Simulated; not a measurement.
Consider the redistribution: `[SiH3]NBS` + `C/N=C\[SiH3]` → `BN[SiH3]` + `C/N=C\[SiH2]S`.

Gas-phase electronic energies from the program, PBE0-D4/def2-TZVP geometries. CCSD(T)/CBS is the MP2 limit (def2-TZVPP, def2-QZVPP) plus CCSD(T) − MP2 in def2-TZVPP, frozen cores. Double bonds are as drawn, so ΔE can hold a change between cis and trans. DFT in def2-TZVPP. B3LYP here is the variant with VWN-RPA as its local correlation; programs differ in this. Each species was taken in one conformer, which may not be the lowest.

Is it downhill or uphill in electronic energy at CCSD(T)/CBS, and by how much? (Best estimate.)

Computed: Uphill: ΔE = +0.12 eV.

What do these levels give: r2SCAN-D4, PBE0-D4, ωB97X-V, ωB97M-V, B2PLYP, B3LYP, HF/def2-TZVPP, CCSD/def2-TZVPP, HF/def2-QZVPP, HF/CBS(def2), MP2/CBS(def2), CCSD/CBS(def2)? (An estimate is asked.)

The program gave: r2SCAN-D4 0.17, PBE0-D4 0.15, ωB97X-V 0.14, ωB97M-V 0.12, B2PLYP 0.15, B3LYP 0.16, HF/def2-TZVPP 0.14, CCSD/def2-TZVPP 0.15, HF/def2-QZVPP 0.13, HF/CBS(def2) 0.13, MP2/CBS(def2) 0.10, CCSD/CBS(def2) 0.12 eV.

Largest T1 diagnostic among the species: 0.012.

Wall-clock times of runs on species here (9 to 12 atoms): PBE0-D4/def2-TZVPP single point (4 runs), 1 to 4.3 s each; PBE0-D4/def2-TZVP vibrational analysis (3 runs), 32 s to 3.1 min each. They ran on 2 to 4 threads of various Arm Neoverse and Intel Xeon processors. The hosts were shared with other jobs. The program was a development build.
